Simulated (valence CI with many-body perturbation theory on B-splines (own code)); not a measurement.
Values are calculated unless marked as measured or tabulated.
## Ts51+: magnetic and hyperfine properties of the levels

Level of theory: relativistic CI+MBPT: six valence electrons over a frozen Dirac-Fock core [Kr] 4d10 4f14, a basis of 9 s, 9 p, 8 d, 6 f, 3 g, 1 h functions for each j, with the one-electron correlation potential Σ1 (screened to all orders), the two-electron term Σ2, the three-electron term Σ3, Breit, model QED; selected single and double excitations, second order for the rest, scaled by the run's own slope (own B-spline code, finite nucleus).

The last digits are not significant, and no measured levels were compared; by estimate large intervals hold to a few tenths of a per cent, small ones and those within an open d or f shell to about a per cent. The list stops below the first excitations out of the core. The start configuration was taken from a lighter ion of the sequence.

A/g_I is the dipole constant over the nuclear g factor μ/I (μ in nuclear magnetons, uniformly magnetised nucleus), B/Q the quadrupole constant per barn. Both hold the static response of the core; the bare values leave it out. Large factors of s and p1/2 electrons are usually good to 5 to 10 %; those of open d and f shells near neutrality can be off by tens of per cent, and small factors of p3/2, d and f electrons come from cancelling terms and can be off by a factor of two or in sign, in half-filled shells by more. B is blank for J = 1/2, where it vanishes, and for nearly pure S terms. Energies count from the lowest level. Levels with J = 0 are left out.

Levels are named by their leading jj configuration (3d3/2^4 stands for four electrons in 3d with j = 3/2), which in mixed levels can hold well under half, so a name can repeat and another be missing.

```
                         Level  E (eV)      g  A/g_I (MHz)  A/g_I bare  B/Q (MHz/b)  B/Q bare
    (5s^2 5p1/2^2 5p3/2^2) J=2    0.00  1.332        92100       86300        14100     13600
(5s^2 5p1/2^2 5p3/2 5d3/2) J=2  185.16  1.049        73200       68300        -3780     -3800
(5s^2 5p1/2^2 5p3/2 5d3/2) J=1  188.86  1.092        69200       64200      -118000   -113000
(5s^2 5p1/2^2 5p3/2 5d3/2) J=3  189.09  1.079        71800       66800       288000    274000
(5s^2 5p1/2^2 5p3/2 5d5/2) J=4  243.45  1.249        43100       40400       281000    267000
(5s^2 5p1/2^2 5p3/2 5d5/2) J=2  248.17  1.225        23900       22600      -168000   -162000
(5s^2 5p1/2^2 5p3/2 5d5/2) J=3  257.45  1.218        37600       35500       -21600    -22500
(5s^2 5p1/2^2 5p3/2 5d5/2) J=1  260.93  1.067       -46300      -42900        34900     32600
      (5s^2 5p1/2 5p3/2^3) J=1  359.72  1.497      -929000     -903000      -128000   -123000
      (5s^2 5p1/2 5p3/2^3) J=2  363.23  1.157      1110000     1070000      -269000   -259000
    (5s^2 5p1/2^2 5d3/2^2) J=2  373.32  0.778        53200       49500          340       175
```

The calculation behind this took 8.8 min (wall time) on one thread of Intel Xeon at 2.3 GHz. The host was shared, so the time is rough.
